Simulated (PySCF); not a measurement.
Write Cartesian coordinates for `C[CH2][Ga]([CH2]C)([CH2]C)<-[NH](C)C` (Ga(NHMe2)Et3) as optimised with PBE0-D3(BJ)/def2-SVP.

```xyz
32
C8H22GaN angstrom
Ga     0.0588   -0.1376   -0.3632
N      0.1365   -0.0498    1.8059
C      0.8585   -1.1864    2.3685
C     -1.1858    0.1340    2.3939
H      0.6848    0.7973    1.9593
H      1.8634   -1.2382    1.9294
H      0.3273   -2.1146    2.1135
H      0.9447   -1.1213    3.4676
H     -1.1435    0.2216    3.4939
H     -1.6527    1.0353    1.9760
H     -1.8192   -0.7269    2.1363
C      2.0309   -0.1203   -0.7387
C      2.3329    0.1654   -2.2093
H      2.4824   -1.0864   -0.4492
H      2.5248    0.6438   -0.1088
H      3.4138    0.1864   -2.4345
H      1.8858   -0.5955   -2.8711
H      1.9217    1.1387   -2.5261
C     -0.8686    1.6037   -0.7269
C     -0.1683    2.8254   -0.1390
H     -1.9217    1.5644   -0.3947
H     -0.9262    1.7068   -1.8256
H     -0.6441    3.7818   -0.4192
H     -0.1522    2.8068    0.9667
H      0.8842    2.8858   -0.4631
C     -0.9751   -1.8268   -0.6813
C     -2.1146   -1.6700   -1.6861
H     -1.3807   -2.2042    0.2766
H     -0.2760   -2.6102   -1.0231
H     -2.6750   -2.6067   -1.8542
H     -2.8450   -0.9109   -1.3602
H     -1.7460   -1.3395   -2.6715
```

Orientation and origin are arbitrary. Atoms count from 1 in this order. All 3 C–Ga bonds measure 2.006 to 2.008 Å. N2 (nitrogen bonded to 2 C, Ga and H) is distorted tetrahedral (angles from 101.7° to 113.0°). Of the pairs four or more bonds apart, H10···C19 is among the closest relative to their van der Waals radii: 2.87 Å, 99 % of the sum of Bondi's values. Ga1 (gallium bonded to 3 C and N) is distorted tetrahedral (angles from 98.7° to 118.9°).

Bonds between heavy atoms (Å): Ga1–N2 2.172, Ga1–C12 2.008, Ga1–C19 2.006, Ga1–C26 2.006, N2–C3 1.459, N2–C4 1.459, C12–C13 1.528, C19–C20 1.526, C26–C27 1.527.

Computed, not measured: PySCF 2.14.0, PBE0-D3(BJ)/def2-SVP geometry optimisation, gas phase.

Point group: C1 (no symmetry element, even within 0.4 Å). No PBE0-D3(BJ)/def2-SVP frequencies stand behind this structure, so it isn't proved a minimum. One conformer, not necessarily the lowest (C12–Ga1–N2–C3 -60°, N2–Ga1–C12–C13 -166°, N2–Ga1–C19–C20 56°, N2–Ga1–C26–C27 132°).

Time: 2.2 min wall, 5.4 min CPU; peak memory 1.8 GiB. Hardware: an AMD EPYC 9R45 with 2 threads, shared host. That covers the optimisation of the geometry.
